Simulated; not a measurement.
The numbers below are computed, except where a source is named.
Cf96+, configuration [He].

Level of theory: scalar-relativistic Kohn-Sham, PBE, spin-unpolarised, spherical densities, point nucleus (a radial shooting solver on a logarithmic mesh with Libxc functionals).

Energy parts (Ry):
part                       energy
total                 -22455.8078
kinetic                32073.7074
electron-nucleus      -54684.4222
Hartree                  313.9086
exchange-correlation    -159.0015

Orbitals (lengths in bohr, moments of r in powers of bohr):
orbital  occ.  eigenvalue (Ry)      <r^2>  <1/r>
1s          2        -11092.11  0.0002147  139.5

The highest occupied level is 1s at -150916 eV. The density falls to 0.001 e/bohr^3 at r = 0.10 bohr.

The run behind this needed 0.02 s on one thread (processor not recorded).
